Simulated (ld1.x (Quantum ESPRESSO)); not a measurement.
**Pt (Z = 78): excitation energies, all-electron against ultrasoft**

ld1.x (Quantum ESPRESSO) 7.5 input, shortened:

```
&input
   title='Pt', zed=78., rel=2, dft='PBE', iswitch=3,
   config='[Xe] 4f14 5d8 6s2 6p0', rel_dist='average'
 /
 &inputp
   pseudotype=3, tm=.true., lloc=-1, rcloc=2.00,
   nlcc=.false.,
   which_augfun='PSQ', rmatch_augfun_nc=.true.
 /
6
6S  1  0   2.00   0.00  2.10  2.45  0.0
6S  1  0   0.00   0.50  2.10  2.45  0.0
6P  2  1   0.00   0.00  2.45  2.85  0.0
6P  2  1   0.00   0.50  2.45  2.85  0.0
5D  3  2   8.00   0.00  1.50  1.65  0.0
5D  3  2   0.00   0.40  1.50  1.65  0.0
 &test
   configts(1)='5d8 6s2 6p0'
 /
```

Open shells are filled in proportion to 2j + 1 (rel_dist='average').

Energies are relative to the spin-unpolarised reference configuration 5d8 6s2 6p0; without spin polarisation the order of configurations can differ from experiment.

```tsv
valence configuration	charge	ΔE all-electron (eV)	error AE − PS (meV)
5d9 6s1 6p0	0	-1.020	-9.9
5d9 6s0 6p0	+1	8.191	+16
5d8 6s0 6p0	+2	28.172	+70
5d9.5 6s0.5 6p0	0	-1.152	-21
5d9 6s0.5 6p0	+0.5	2.683	-2.2
5d8 6s1 6p0	+1	10.173	+12
5d6 6s0 6p0	+4	106.018	-95
```

Levels in the configuration 5d8 6s1 6p0:

```
   level  all-electron (eV)  pseudo (eV)
5d j=3/2            -17.386      -17.379
5d j=5/2            -15.932      -15.923
6s j=1/2            -13.970      -13.941
```

Time and hardware: the run behind this took 2.4 s of wall time on one thread (processor not recorded).
